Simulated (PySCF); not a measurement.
PySCF input for Ga2(mu-NH2)2(Me)4 (C4H16Ga2N2), SMILES [CH3][Ga]([NH2])[CH3].[CH3][Ga]([CH3])[NH2] (of the two monomers; the molecule is their bridged dimer), neutral, multiplicity 1, PBE0-D3(BJ)/def2-SVP. Geometry optimised at PBE0-D3(BJ)/def2-SVP. The isomer is the one that the SMILES or the coordinates give; other isomers of the formula were not compared. One conformer was computed; it need not be the lowest.

```python
import numpy as np
from pyscf import gto, scf, dft, df
from pyscf.hessian import thermo

mol = gto.M(
    atom='''
    Ga    1.47517892   -0.00000000    0.00031074
    Ga   -1.47517892   -0.00000000    0.00031074
    N    -0.00000000    1.38926817    0.00383001
    H    -0.00000000    2.00061211   -0.81184555
    H    -0.00000000    1.99647587    0.82259405
    C     2.36236711    0.00000000    1.76645684
    H     3.00309398   -0.88687790    1.89530390
    H     1.62376997    0.00000000    2.58468643
    H     3.00309398    0.88687790    1.89530389
    C     2.35135008   -0.00000000   -1.77132242
    H     2.99125194   -0.88687294   -1.90422088
    H     2.99125194    0.88687293   -1.90422090
    H     1.60757453   -0.00000000   -2.58485063
    N    -0.00000000   -1.38926816    0.00383002
    H     0.00000000   -2.00061212   -0.81184554
    H    -0.00000000   -1.99647587    0.82259407
    C    -2.36236711    0.00000000    1.76645684
    H    -3.00309398   -0.88687789    1.89530389
    H    -3.00309398    0.88687790    1.89530388
    H    -1.62376998    0.00000000    2.58468643
    C    -2.35135007   -0.00000000   -1.77132242
    H    -2.99125194   -0.88687293   -1.90422090
    H    -1.60757452   -0.00000000   -2.58485063
    H    -2.99125194    0.88687294   -1.90422090
    ''',
    basis='def2-SVP',
    charge=0,
    spin=0,
    max_memory=1600,
    verbose=3,
)
mf = dft.RKS(mol, xc='pbe0').density_fit(auxbasis='def2-universal-jkfit')
mf.disp = 'd3bj'
mf.grids.level = 3
mf.conv_tol = 1e-11
mf.max_cycle = 100
mf.kernel()

# [left out here: the lines that compute and print the analytic Hessian (its translational invariance restored by hand, since the grid's response is missing), thermochemistry and intensities]
```

Program output:

```
[...]
      12   H                -0.26  0.00 -0.28    0.24 -0.00  0.27   -0.26  0.00 -0.29
      13   N                -0.00 -0.00 -0.00    0.00  0.00 -0.00   -0.00  0.00 -0.00
      14   H                -0.00  0.00  0.00   -0.00 -0.00 -0.00    0.00 -0.00  0.00
      15   H                 0.00  0.00 -0.00   -0.00  0.00  0.00    0.00  0.00 -0.00
      16   C                -0.04  0.00 -0.02   -0.04  0.00 -0.02    0.04 -0.00  0.02
      17   H                 0.11  0.17 -0.03    0.12  0.17 -0.03   -0.11 -0.16  0.03
      18   H                 0.11 -0.17 -0.03    0.12 -0.17 -0.03   -0.11  0.16  0.03
      19   H                 0.24  0.00  0.27    0.25  0.00  0.28   -0.24 -0.00 -0.26
      20   C                 0.04 -0.00 -0.02   -0.04  0.00  0.02   -0.04  0.00  0.02
      21   H                -0.12 -0.17 -0.03    0.11  0.17  0.03    0.12  0.18  0.03
      22   H                -0.26 -0.00  0.28    0.25  0.00 -0.27    0.26  0.00 -0.29
      23   H                -0.12  0.17 -0.03    0.11 -0.17  0.03    0.12 -0.18  0.03
Mode                                57                  58                  59
Irrep
Freq [cm^-1]                     3146.8791           3151.1975           3151.2813
Reduced mass [au]                   1.1020              1.1015              1.1015
Force const [Dyne/A]                6.4297              6.4443              6.4446
Char temp [K]                    4527.6584           4533.8715           4533.9921
Normal mode                   x     y     z       x     y     z       x     y     z
       0  Ga                -0.00 -0.00  0.00    0.00 -0.00 -0.00    0.00 -0.00 -0.00
       1  Ga                 0.00 -0.00  0.00   -0.00  0.00  0.00    0.00 -0.00 -0.00
       2   N                -0.00  0.00 -0.00   -0.00 -0.00  0.00   -0.00  0.00 -0.00
       3   H                 0.00 -0.00 -0.00    0.00  0.00 -0.00    0.00 -0.00  0.00
       4   H                -0.00 -0.00  0.00   -0.00 -0.00 -0.00   -0.00  0.00  0.00
       5   C                -0.04 -0.00  0.02    0.00 -0.04 -0.00    0.00 -0.04 -0.00
       6   H                 0.12 -0.18  0.03   -0.20  0.27 -0.04   -0.20  0.27 -0.04
       7   H                 0.26 -0.00 -0.29   -0.00 -0.01  0.00   -0.00 -0.01  0.00
       8   H                 0.12  0.18  0.03    0.20  0.27  0.04    0.20  0.27  0.04
       9   C                -0.04 -0.00 -0.02   -0.00  0.04 -0.00   -0.00  0.04 -0.00
      10   H                 0.11 -0.16 -0.03    0.20 -0.26 -0.04    0.20 -0.27 -0.04
      11   H                 0.11  0.16 -0.03   -0.20 -0.26  0.04   -0.20 -0.27  0.04
      12   H                 0.24 -0.00  0.26    0.00  0.01  0.00    0.00  0.01  0.00
      13   N                -0.00 -0.00 -0.00    0.00 -0.00 -0.00    0.00  0.00  0.00
      14   H                 0.00  0.00 -0.00   -0.00  0.00  0.00   -0.00 -0.00 -0.00
      15   H                -0.00  0.00  0.00    0.00 -0.00  0.00    0.00  0.00 -0.00
      16   C                 0.04 -0.00  0.02    0.00  0.04 -0.00   -0.00 -0.04 -0.00
      17   H                -0.12 -0.18  0.03   -0.20 -0.27  0.04    0.20  0.27 -0.04
      18   H                -0.12  0.18  0.03    0.20 -0.27 -0.04   -0.20  0.27  0.04
      19   H                -0.26 -0.00 -0.29   -0.00  0.01 -0.00    0.00 -0.01  0.00
      20   C                 0.04 -0.00 -0.02   -0.00 -0.04  0.00    0.00  0.04 -0.00
      21   H                -0.11 -0.16 -0.03    0.20  0.27  0.04   -0.20 -0.26 -0.04
      22   H                -0.24 -0.00  0.26    0.00 -0.01 -0.00   -0.00  0.01  0.00
      23   H                -0.11  0.16 -0.03   -0.20  0.27 -0.04    0.20 -0.26  0.04
Mode                                60                  61                  62
Irrep
Freq [cm^-1]                     3151.7081           3151.7488           3545.7414
Reduced mass [au]                   1.1014              1.1012              1.0518
Force const [Dyne/A]                6.4461              6.4451              7.7912
Char temp [K]                    4534.6063           4534.6648           5101.5324
Normal mode                   x     y     z       x     y     z       x     y     z
       0  Ga                -0.00  0.00  0.00   -0.00  0.00 -0.00    0.00  0.00  0.00
       1  Ga                -0.00 -0.00  0.00    0.00  0.00 -0.00   -0.00  0.00  0.00
       2   N                 0.00  0.00 -0.00    0.00 -0.00 -0.00    0.00  0.04  0.00
       3   H                 0.00  0.00  0.00    0.00 -0.00 -0.00    0.00 -0.28  0.40
       4   H                 0.00  0.00 -0.00    0.00 -0.00  0.00   -0.00 -0.28 -0.40
       5   C                -0.00  0.04  0.00   -0.00  0.04  0.00    0.00  0.00 -0.00
       6   H                 0.20 -0.26  0.04    0.20 -0.27  0.04    0.00 -0.00  0.00
       7   H                 0.00  0.01 -0.00    0.00  0.01 -0.00   -0.00  0.00  0.00
       8   H                -0.20 -0.26 -0.04   -0.20 -0.27 -0.04    0.00  0.00  0.00
       9   C                -0.00  0.04 -0.00   -0.00  0.04 -0.00    0.00  0.00  0.00
      10   H                 0.20 -0.26 -0.04    0.20 -0.27 -0.04    0.00 -0.00 -0.00
      11   H                -0.20 -0.26  0.04   -0.20 -0.27  0.04    0.00  0.00 -0.00
      12   H                 0.00  0.01  0.00    0.00  0.01  0.00   -0.00  0.00 -0.00
      13   N                -0.00  0.00  0.00   -0.00 -0.00  0.00   -0.00 -0.04  0.00
      14   H                -0.00  0.00 -0.00   -0.00 -0.00  0.00    0.00  0.28  0.40
      15   H                -0.00  0.00  0.00   -0.00 -0.00 -0.00    0.00  0.28 -0.40
      16   C                -0.00 -0.04 -0.00    0.00  0.04  0.00   -0.00  0.00 -0.00
      17   H                 0.20  0.27 -0.04   -0.20 -0.26  0.04   -0.00 -0.00  0.00
      18   H                -0.20  0.27  0.04    0.20 -0.26 -0.04   -0.00  0.00  0.00
      19   H                 0.00 -0.01  0.00   -0.00  0.01 -0.00    0.00  0.00  0.00
      20   C                -0.00 -0.04  0.00    0.00  0.04 -0.00   -0.00  0.00  0.00
      21   H                 0.20  0.27  0.04   -0.20 -0.26 -0.04   -0.00 -0.00 -0.00
      22   H                 0.00 -0.01 -0.00   -0.00  0.01  0.00    0.00  0.00 -0.00
      23   H                -0.20  0.27 -0.04    0.20 -0.26  0.04   -0.00  0.00 -0.00
Mode                                63                  64                  65
Irrep
Freq [cm^-1]                     3546.3463           3630.2578           3630.5733
Reduced mass [au]                   1.0517              1.0921              1.0925
Force const [Dyne/A]                7.7930              8.4797              8.4844
Char temp [K]                    5102.4027           5223.1326           5223.5867
Normal mode                   x     y     z       x     y     z       x     y     z
       0  Ga                -0.00  0.00 -0.00    0.00  0.00  0.00    0.00 -0.00 -0.00
       1  Ga                 0.00  0.00  0.00   -0.00  0.00  0.00   -0.00  0.00 -0.00
       2   N                 0.00 -0.04 -0.00    0.00  0.00 -0.05   -0.00  0.00 -0.05
       3   H                 0.00  0.28 -0.40    0.00 -0.29  0.38    0.00 -0.29  0.38
       4   H                 0.00  0.28  0.40   -0.00  0.29  0.38   -0.00  0.29  0.38
       5   C                 0.00  0.00 -0.00   -0.00  0.00 -0.00   -0.00  0.00  0.00
       6   H                -0.00 -0.00 -0.00    0.00 -0.00 -0.00   -0.00  0.00 -0.00
       7   H                -0.00  0.00  0.00   -0.00  0.00  0.00    0.00  0.00 -0.00
       8   H                 0.00 -0.00  0.00   -0.00 -0.00  0.00   -0.00 -0.00 -0.00
       9   C                -0.00  0.00 -0.00    0.00 -0.00 -0.00    0.00 -0.00  0.00
      10   H                -0.00 -0.00  0.00   -0.00  0.00 -0.00    0.00 -0.00 -0.00
      11   H                 0.00 -0.00 -0.00    0.00  0.00  0.00    0.00  0.00 -0.00
      12   H                 0.00  0.00  0.00    0.00 -0.00  0.00   -0.00 -0.00 -0.00
      13   N                 0.00 -0.04  0.00    0.00  0.00  0.05    0.00 -0.00 -0.05
      14   H                 0.00  0.28  0.40   -0.00 -0.29 -0.38    0.00  0.29  0.38
      15   H                -0.00  0.27 -0.40    0.00  0.29 -0.38   -0.00 -0.29  0.38
      16   C                 0.00  0.00  0.00   -0.00  0.00 -0.00    0.00  0.00  0.00
      17   H                 0.00 -0.00 -0.00   -0.00 -0.00 -0.00    0.00  0.00 -0.00
      18   H                -0.00 -0.00  0.00    0.00 -0.00  0.00    0.00 -0.00 -0.00
      19   H                -0.00  0.00 -0.00    0.00  0.00  0.00   -0.00  0.00 -0.00
      20   C                 0.00  0.00 -0.00    0.00 -0.00 -0.00   -0.00 -0.00  0.00
      21   H                 0.00 -0.00  0.00    0.00  0.00 -0.00   -0.00 -0.00 -0.00
      22   H                -0.00  0.00  0.00   -0.00 -0.00  0.00    0.00 -0.00 -0.00
      23   H                -0.00 -0.00 -0.00   -0.00  0.00  0.00   -0.00  0.00 -0.00
temperature 298.1500 [K]
pressure 101325.00 [Pa]
Rotational constants [GHz] 1.76966 0.69248 0.58604
Symmetry number 2
Zero-point energy (ZPE) 0.19854 [Eh]   521267.098 [J/mol]
                           tot       elec      trans        rot        vib
Entropy [J/mol/K]       525.746      0.000    176.656    121.775    227.315
Cv [J/mol/K]            231.852      0.000     12.472     12.472    206.909
Cp [J/mol/K]            240.167      0.000     20.786     12.472    206.909
Internal energy [J/mol]                      3718.434   3718.434 555505.219
Internal energy [Eh]   -4119.68083  -4119.89524
Enthalpy [J/mol]                             6197.391   3718.434 555505.219
Enthalpy [Eh]          -4119.67988
Gibbs free energy [J/mol]                  -46472.608 -32588.874 487731.229
Gibbs free energy [Eh] -4119.73959
mode   freq/cm-1   IR/(km/mol)
   1       26.19         1.706
   2       89.44         0.000
   3       99.73         0.000
   4      100.05         0.000
   5      101.55         0.000
   6      101.63         0.059
   7      106.99         0.000
   8      117.45         0.000
   9      137.74         8.687
  10      141.68         5.073
  11      144.98         0.000
  12      183.20         0.000
  13      202.12         0.693
  14      217.28         0.000
  15      406.17         0.000
  16      456.61        83.554
  17      464.72        40.442
  18      536.10         0.001
  19      539.36        31.213
  20      549.04         0.000
  21      554.51         0.000
  22      574.03         4.550
  23      586.31         0.001
  24      602.03        62.814
  25      642.37         0.000
  26      643.21         0.000
  27      695.52         0.000
  28      702.99         0.000
  29      722.99       157.036
  30      738.17       129.104
  31      744.79        99.214
  32      756.06         0.001
  33      809.01         0.000
  34      823.08         0.000
  35      826.72         0.614
  36      829.01       366.555
  37     1216.15         0.007
  38     1218.21        15.433
  39     1219.26        51.973
  40     1220.58         0.001
  41     1428.43         0.000
  42     1430.75         0.000
  43     1431.13         0.000
  44     1433.87         2.171
  45     1434.62         0.179
  46     1436.30         0.000
  47     1436.78         0.000
  48     1438.52         6.763
  49     1544.92        73.907
  50     1555.79         0.001
  51     3046.05         0.000
  52     3046.14        37.397
  53     3046.97         4.562
  54     3047.19         0.006
  55     3145.95         0.024
  56     3146.25        48.137
  57     3146.64         7.435
  58     3146.88         0.025
  59     3151.20         0.000
  60     3151.28         0.000
  61     3151.71         0.009
  62     3151.75        38.510
  63     3545.74         0.000
  64     3546.35        27.059
  65     3630.26         0.001
  66     3630.57        33.168
max |gradient| / (hartree/bohr): 4.806959665140182e-05
APT charges: [ 1.4003e+00  1.4003e+00 -8.7210e-01  1.4200e-01  1.4190e-01 -3.9370e-01
 -1.0000e-03 -1.0400e-02 -1.0000e-03 -3.9360e-01 -1.0000e-03 -1.0000e-03
 -1.0300e-02 -8.7210e-01  1.4200e-01  1.4190e-01 -3.9370e-01 -1.0000e-03
 -1.0000e-03 -1.0400e-02 -3.9360e-01 -1.0000e-03 -1.0300e-02 -1.0000e-03]
```

The calculation finished and met its thresholds.
